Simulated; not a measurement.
Species: Fr61+. Configuration: [Ar] 3d8.

All-electron calculation, Dirac Kohn-Sham, relativistic LDA (MacDonald-Vosko exchange, VWN5 correlation), spin-unpolarised, spherical densities, finite nucleus; open shells fill j = l - 1/2 first; Fermi nuclear charge, rms radius 5.6951 fm. Program: a radial shooting solver on a logarithmic mesh with Libxc functionals.

Energy parts (eV):
total: -567382.67
kinetic: 686058.68
electron-nucleus: -1330577.55
Hartree: 83014.92
exchange-correlation: -5878.72

Orbitals (lengths in bohr, moments of r in powers of bohr; r(90%) holds 90 % of the orbital's charge):
[
 {"orbital": "1s1/2", "occ.": "2", "eigenvalue (eV)": "-104354.3", "r(90%)": "0.0274", "<r^4>": "2.673e-07", "<r>": "0.01488", "small-component weight": "1.11e-01"},
 {"orbital": "2s1/2", "occ.": "2", "eigenvalue (eV)": "-22276.85", "r(90%)": "0.0969", "<r^4>": "0.00003661", "<r>": "0.06155", "small-component weight": "2.61e-02"},
 {"orbital": "2p1/2", "occ.": "2", "eigenvalue (eV)": "-21636.59", "r(90%)": "0.0843", "<r^4>": "0.00002117", "<r>": "0.05015", "small-component weight": "2.62e-02"},
 {"orbital": "2p3/2", "occ.": "4", "eigenvalue (eV)": "-18748.71", "r(90%)": "0.0966", "<r^4>": "0.00003638", "<r>": "0.05955", "small-component weight": "2.27e-02"},
 {"orbital": "3s1/2", "occ.": "2", "eigenvalue (eV)": "-8157.039", "r(90%)": "0.229", "<r^4>": "0.001161", "<r>": "0.1559", "small-component weight": "9.41e-03"},
 {"orbital": "3p1/2", "occ.": "2", "eigenvalue (eV)": "-7880.429", "r(90%)": "0.220", "<r^4>": "0.0009755", "<r>": "0.1462", "small-component weight": "9.35e-03"},
 {"orbital": "3p3/2", "occ.": "4", "eigenvalue (eV)": "-7175.975", "r(90%)": "0.241", "<r^4>": "0.001406", "<r>": "0.1616", "small-component weight": "8.39e-03"},
 {"orbital": "3d3/2", "occ.": "4", "eigenvalue (eV)": "-6751.110", "r(90%)": "0.214", "<r^4>": "0.0008578", "<r>": "0.1389", "small-component weight": "8.22e-03"},
 {"orbital": "3d5/2", "occ.": "4", "eigenvalue (eV)": "-6598.943", "r(90%)": "0.220", "<r^4>": "0.0009542", "<r>": "0.1435", "small-component weight": "7.97e-03"}
]

The highest occupied level is 3d5/2 at -6598.9 eV. The density falls to 0.001 e/bohr^3 at r = 0.53 bohr. Summed over all electrons, <r^2> = 0.4453 bohr^2, which gives a Langevin (diamagnetic) susceptibility term of -0.353 x 10^-6 cm^3/mol. The electron density at the nucleus is 3.986e+06 e/bohr^3.

Time and hardware: the run behind this needed 0.07 s of wall time on one thread (processor not recorded).
